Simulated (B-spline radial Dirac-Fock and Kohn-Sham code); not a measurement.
# No⁸⁵⁺: scattering cross sections and density moments

System: the No⁸⁵⁺ ion, [Ne] 3s2 3p5.

These are calculated numbers from a radial B-spline solver; the model is Dirac-Fock densities.

```
Sum of ⟨r⟩                          : 1.236 bohr
Sum of ⟨r²⟩                         : 0.1405 bohr²
Sum of ⟨1/r⟩                        : 650.93 per bohr
Langevin diamagnetic susceptibility : -0.111 × 10⁻⁶ cm³/mol
Lamb shielding (α²/3)Σ⟨1/r⟩         : 11550 ppm
```

Coherent scattering is the Thomson cross section weighted by f₀², without anomalous dispersion; incoherent scattering is Klein-Nishina weighted by S. The Lamb formula is the non-relativistic shielding expression. Electron correlation is left out. A dash stands where the photon energy is too low for the impulse approximation behind that column.

```
hν (keV)  coherent (b)  incoherent (b)  incoherent per electron (b)
       1         192.2               –                            –
  8.0478         187.4               –                            –
 17.4793         171.4               –                            –
      30         141.4               –                            –
      50         97.73               –                            –
     100         46.90           4.159                        0.245
     200         17.76           4.812                        0.283
    1000         1.126           3.379                        0.199
```

Incoherent scattering overtakes coherent scattering between 200 and 1000 keV.
